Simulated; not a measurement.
Reactions of `O[SiH](F)NBS`.

Gas-phase electronic energies from the program, PBE0-D4/def2-TZVP geometries. CCSD(T)/CBS adds triple-zeta CCSD(T) − MP2 to the extrapolated MP2 energy (def2 sets, frozen cores). This one scheme is used for every species. DFT in def2-TZVPP. For Ge outer-core shells are correlated without core-valence functions, which leaves a few kJ/mol of doubt a bond. Scalar relativity is left out up to krypton. Each species was taken in one conformer, which may not be the lowest.

```tsv
reaction	CCSD(T)/CBS(def2) (kcal/mol)
`O[SiH](F)NBS` + `O[SiH](F)F` → `FBS` + `O[Si@@H](F)N[Si@@H](O)F`	?
`O[SiH](F)NBS` + `CN[SiH2]O` → `O[SiH2]N[SiH](O)F` + `CNBS`	-5.7
`O[SiH](F)NBS` + `[AlH2][S][SiH3]` → `[AlH2][S]BS` + `O[SiH](F)N[SiH3]`	?
`O[SiH](F)NBS` + `N[SiH2][CH2][GeH3]` → `N[SiH2]CBS` + `O[SiH](F)[NH][GeH3]`	16.2
`O[SiH](F)NBS` + CH₃SH → `CSBS` + `N[SiH](O)F`	6.0
`O[SiH](F)NBS` + `CN[SiH2]Cl` → `CN([SiH2]Cl)[SiH](O)F` + `NBS`	-1.3
`O[SiH](F)NBS` + H₂O → `OBS` + `N[SiH](O)F`	?
`O[SiH](F)NBS` + `[CH3][Al]([SiH3])[Cl]` → `[CH3][Al]([Cl])[BH]S` + `O[SiH](F)N[SiH3]`	18.3
`O[SiH](F)NBS` + `O[SiH](O)O` → `O[SiH](O)O[SiH](O)F` + `NBS`	-17.1
`O[SiH](F)NBS` + `S[SiH2]Cl` → `O[SiH](F)S[SiH2]Cl` + `NBS`	-0.7
```

(1) Fill in the missing values. (Estimate.)

Largest T1 diagnostic: 0.014, for `[AlH2][S]BS`.

## Answers

(1) The program gave: `O[SiH](F)NBS` + `O[SiH](F)F` → `FBS` + `O[Si@@H](F)N[Si@@H](O)F`: +13.8 kcal/mol; `O[SiH](F)NBS` + `[AlH2][S][SiH3]` → `[AlH2][S]BS` + `O[SiH](F)N[SiH3]`: +13.3 kcal/mol; `O[SiH](F)NBS` + H₂O → `OBS` + `N[SiH](O)F`: -2.2 kcal/mol.

Wall times of runs on species here (3 to 14 atoms): PBE0-D4/def2-TZVPP single point (27 runs), 0.2 to 14 s each on 2 to 4 threads, plus one NVIDIA H100 GPU for 5 of the runs; PBE0-D4/def2-TZVP vibrational analysis (19 runs), 0.8 s to 4.2 min each on 2 to 4 threads, plus one NVIDIA H100 GPU for one of the runs. They ran on various AMD EPYC, Arm Neoverse and Intel Xeon processors (where recorded). Some hosts and some GPUs were shared with other jobs. The program was a development build.
